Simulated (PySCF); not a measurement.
A survey of ³¹P NMR shifts

Non-relativistic Hamiltonian, rapidly exchanging positions averaged, gas phase, a single conformation. NMR shieldings at PBE0/pcSseg-1/GIAO; geometry: GFN2-xTB; PySCF.

Shieldings were converted by a linear fit to measured shifts: ³¹P (scatter 18.1 ppm rms vs H3PO4, solution or neat liquid). A few per cent of atoms miss by over 2 rms, more outside the fitted compound classes.

**Question.** Give the ³¹P shifts of `C=P1(CP)CCOCC1`.

**Answer.** 
```tsv
compound	environment	δ (ppm)
[CH2:1]=[P:2]1([CH2:3][PH2:4])[CH2:5][CH2:6][O:7][CH2:8][CH2:9]1	P2: phosphorus bonded to 4 C, in a 6-membered ring	-18.5
[CH2:1]=[P:2]1([CH2:3][PH2:4])[CH2:5][CH2:6][O:7][CH2:8][CH2:9]1	P4: phosphorus bonded to C, 2 H	-144.3
```

**Question.** Order these by ³¹P shift, lowest first.
A. CCC[P@H](=S)C(F)=C(F)F
B. FC(F)(F)P1CCSCC1
C. C=Cn1cpcn1
D. Cc1cccc([SiH3])p1

**Answer.** B (-25.7 ppm, phosphorus bonded to 3 C, in a 6-membered ring), A (-7.6 ppm, phosphorus bonded to 2 C, S, H), C (101.5 ppm, phosphorus bonded to 2 C, in a 5-membered ring), D (223.7 ppm, phosphorus bonded to 2 C, in a 6-membered ring).

Time and hardware: 5 timed runs behind this (PBE0/pcSseg-1 NMR shielding; inputs of 12 to 23 atoms) took 15 s to 2.6 min of wall time each (median 67 s), on one thread (processor not recorded).
